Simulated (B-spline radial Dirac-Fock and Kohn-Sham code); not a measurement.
## Fm⁵⁺: eigenvalues, ΔSCF and the reference

System: Fm⁵⁺, configuration [Rn] 5f9.

The density-functional columns are spherical, spin-unpolarised Dirac-Kohn-Sham results without Breit or QED terms: −ε is minus the orbital energy of the initial state and ΔSCF the difference of two total energies. The reference in the last column comes from ΔSCF Dirac-Fock with Breit, self-energy and vacuum polarisation, finite nucleus, configuration average. All numbers are from a radial finite-basis atomic code, in eV; a selection of levels is shown. For the 1s level of heavy atoms much of the gap between ΔSCF and the reference is the Breit and QED part, -991.4 eV here; for other levels the error of the functional can be larger.

```
     level    PBE −ε  PBE ΔSCF    LDA −ε  LDA ΔSCF  Dirac-Fock
    K (1s)  142204.7  143099.8  142103.6  142994.8    141996.1
   L1 (2s)   27494.3   27669.0   27476.9   27652.0     27662.5
L2 (2p1/2)   26634.2   26866.8   26625.0   26857.8     26718.9
L3 (2p3/2)   20788.3   20957.7   20785.2   20954.8     20944.5
   M1 (3s)    7170.4    7224.0    7165.7    7219.5      7293.9
M2 (3p1/2)    6767.3    6826.1    6765.2    6824.1      6864.1
M3 (3p3/2)    5391.2    5439.7    5390.7    5439.3      5494.2
M4 (3d3/2)    4755.7    4814.7    4755.9    4815.0      4833.5
M5 (3d5/2)    4491.3    4547.0    4491.6    4547.4      4573.2
   N1 (4s)    1961.4    1985.7    1959.3    1983.6      2037.4
N2 (4p1/2)    1773.0    1797.6    1772.1    1796.7      1838.0
N3 (4p3/2)    1399.4    1421.2    1398.6    1420.4      1462.9
N4 (4d3/2)    1101.7    1123.9    1101.6    1123.9      1150.1
N5 (4d5/2)    1035.3    1056.8    1035.3    1056.8      1083.4
N6 (4f5/2)     643.1     666.0     643.7     666.6       669.8
N7 (4f7/2)     624.7     647.2     625.2     647.8       651.9
   O1 (5s)     502.2     515.4     502.6     515.7       534.8
O2 (5p1/2)     424.2     437.1     424.7     437.7       450.7
O3 (5p3/2)     327.0     338.9     326.9     338.8       354.7
O4 (5d3/2)     212.2     223.5     212.4     223.7       229.0
O5 (5d5/2)     197.7     208.7     197.8     208.8       214.5
 O6,7 (5f)     69.01     78.43     69.28     78.70       75.89
   P1 (6s)     121.4     129.7     121.8     130.2       132.7
P2 (6p1/2)     96.54     104.5     96.98     104.9       103.4
P3 (6p3/2)     78.61     85.71     78.96     86.08       84.59
```

**Question.** Order the estimates of the K (1s) level by their distance from the Dirac-Fock value, nearest first.
A. LDA ΔSCF
B. PBE ΔSCF
C. PBE −ε
D. LDA −ε

**Answer.** D (107.5 eV), C (208.6 eV), A (998.7 eV), B (1103.7 eV).

An eigenvalue near the reference for a deep level is a cancellation of errors: it lacks relaxation, carries self-interaction and omits Breit and QED terms.

Values without a named source are computed, but for edge energies of neutral atoms, which are taken from tables.

Run time: one of the runs behind this took 16 s (wall time) on one thread of Arm Neoverse V1. The host was shared, so the time is rough.
